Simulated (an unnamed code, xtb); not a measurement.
**Two structures of CH2NaO2**

Structure X: a doublet given by its coordinates. Structure Y: a doublet given by its coordinates. Both are isolated molecules in the gas phase, relaxed with B3LYP-D3(BJ)/def2-SVP.

X (Å):

```yaml
atoms:
  - { symbol: C, position_ang: [-0.0615, 0.2647, 2.1204] }
  - { symbol: Na, position_ang: [1.7637, 1.7519, 1.2951] }
  - { symbol: O, position_ang: [1.0805, 0.3242, 2.7922] }
  - { symbol: O, position_ang: [-0.2543, 0.9787, 1.0194] }
  - { symbol: H, position_ang: [-0.9388, 0.4458, 2.8478] }
  - { symbol: H, position_ang: [-0.3175, -0.8397, 1.9054] }
```

Close contacts (Å): C1–Na2 2.49, C1–O3 1.33, C1–O4 1.33, Na2–O3 2.18, Na2–O4 2.18, C1–H5 1.15, C1–H6 1.15.

Y (Å):

```tsv
atom	x (Å)	y (Å)	z (Å)
C	-0.3188	1.5352	0.8415
Na	1.4722	-0.2618	3.1697
O	-0.0497	0.7713	1.7328
O	0.4034	1.6109	-0.2744
H	-1.1777	2.2423	0.8920
H	0.0459	2.2912	-0.8661
```

Close contacts (Å): C1–O3 1.20, C1–O4 1.33, Na2–O3 2.33, C1–H5 1.11, O4–H6 0.97.

Task: Estimate E(Y) − E(X) at the level CCSD(T)/def2-SVP + ΔMP2/def2-TZVPP.

Result: Calculated at CCSD(T)/def2-SVP + ΔMP2/def2-TZVPP: E(Y) − E(X) = −93.4 kJ/mol, so structure Y lies lower.

How the difference moves with the method:

```
                             level               geometry  E(Y) − E(X) (kJ/mol)  departure from the last row (kJ/mol)  job, with rough time for the two
             B3LYP-D3(BJ)/def2-SVP  B3LYP-D3(BJ)/def2-SVP                   −68.4                                 +25.0               optimisation, 2 min
                       HF/def2-SVP  B3LYP-D3(BJ)/def2-SVP                  −144.8                                 −51.3           part of the CCSD(T) run
                      MP2/def2-SVP  B3LYP-D3(BJ)/def2-SVP                  −187.9                                 −94.5           part of the CCSD(T) run
                  CCSD(T)/def2-SVP  B3LYP-D3(BJ)/def2-SVP                  −121.9                                 −28.4                      single point
CCSD(T)/def2-SVP + ΔMP2/def2-TZVPP  B3LYP-D3(BJ)/def2-SVP                   −93.4                                                      single point, 86 s
```

None of the levels shown reverses the order. The largest departure from CCSD(T)/def2-SVP + ΔMP2/def2-TZVPP is that of MP2/def2-SVP, 94.5 kJ/mol. Levels run at GFN2-xTB geometries aren't shown. The last row adds to CCSD(T) the change of the MP2 difference between the two basis sets, here +28.4 kJ/mol, a large step that makes the value less sure.

With harmonic frequencies from B3LYP-D3(BJ)/def2-SVP (ideal gas, rigid rotor, one conformer each, 298.15 K, 1 atm): on the last row, ΔE + ΔZPE = −78.7 kJ/mol. A mode under 50 cm⁻¹ makes harmonic enthalpies and free energies unreliable, so none is given.

The T1 diagnostic of structure X is large, so the coupled-cluster value is less sure. Open shells are spin-unrestricted. The correlated steps freeze 4 core orbitals; the last core shell of Na is correlated, in a basis made for valence electrons. Programs: unnamed code; the last row on 1 thread of AMD EPYC 7R43 64-Core Processor (Zen 3) on a shared host.
